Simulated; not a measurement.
`C[CH2][Al]([Cl])[Br]` + H₂O → `C[CH2][Al]([OH])[Cl]` + HBr at 400 K and 1 bar (formal hydrolysis of the Al–Br bond).

Program: an electronic-structure code. Geometries: PBE0-D4/def2-TZVP. ΔE: electronic, gas phase. CCSD(T)/CBS is the MP2 limit (def2-TZVPP, def2-QZVPP) plus CCSD(T) − MP2 in def2-TZVPP, frozen cores. This one scheme is used for every species. For Br outer-core shells are correlated without core-valence functions, which leaves a few kJ/mol of doubt a bond. Scalar relativity is left out up to krypton. Each species was taken in one conformer, which may not be the lowest.

| species | CCSD(T)/CBS energy (Eh) | H − E (kJ/mol) | S (J/(mol·K)) |
| --- | --- | --- | --- |
| `C[CH2][Al]([Cl])[Br]` | -3354.38028 | 212.3 | 422.2 |
| H₂O | -76.37941 | 69.8 | 198.6 |
| `C[CH2][Al]([OH])[Cl]` | -856.82954 | 246.3 | 411.1 |
| HBr | -2573.91920 | 27.6 | 207.2 |

H − E and S are ideal-gas, rigid-rotor, harmonic terms from PBE0-D4/def2-TZVP, for one conformer and one mirror image of each species. 1 Eh = 2625.50 kJ/mol, R = 8.31446 J/(mol·K).

Question: By hand: ΔE, ΔH, ΔS and ΔG.

Answer: ΔE = (-856.82954) + (-2573.91920) − (-3354.38028) − (-76.37941) = 0.01095 Eh = 28.7 kJ/mol. Δ(H − E) = 246.3 + 27.6 − 212.3 − 69.8 = -8.2, so ΔH = 20.5 kJ/mol. ΔS = 411.1 + 207.2 − 422.2 − 198.6 = -2.5 J/(mol·K). ΔG = 20.5 − 400 × (-2.5)/1000 = 21.5 kJ/mol.

Question: By hand: the equilibrium constant, and the temperature at which ΔG would vanish if ΔH and ΔS stayed fixed.

Answer: log₁₀ K = −ΔG/(RT ln 10) = -2.8. ΔH and −TΔS have one sign here, so there is no such temperature.

The number of gas molecules stays the same, so ΔS is small and ΔH decides. A doubt of 5 kJ/mol in ΔE shifts log₁₀ K by 0.7 here. Other conformers and mirror images would add mixing entropy, several J/(mol·K) or more a flexible species. Modes under 60 cm⁻¹, often nearly free rotors, make the harmonic entropy too high. These are equilibria of isolated gas molecules and say nothing of rates. Largest T1 diagnostic: 0.010 (customary marks: 0.02 for closed shells, 0.045 for open ones).

ΔS is within the doubt of such terms, so its sign, and with it that verdict, could turn.

Wall-clock times of runs on species here (2 to 11 atoms): PBE0-D4/def2-TZVPP single point (4 runs), 0.2 to 8 s each on 2 to 4 threads; CCSD(T)/def2-QZVPP single point (2 runs), 1.4 to 6.5 s each on 2 threads; PBE0-D4/def2-TZVP relaxation (4 runs), 0.8 to 84 s each on 2 to 4 threads; MP2/def2-QZVPP single point (2 runs), 20 to 51 s each on 4 threads; PBE0-D4/def2-TZVP vibrational analysis (4 runs), 0.8 s to 5.9 min each on 2 to 4 threads; CCSD(T)/def2-TZVPP single point (4 runs), 0.3 s to 7.7 min each on 2 to 4 threads. They ran on various AMD EPYC and Arm Neoverse processors (where recorded). Some hosts were shared, so the times are rough. The program was a development build.
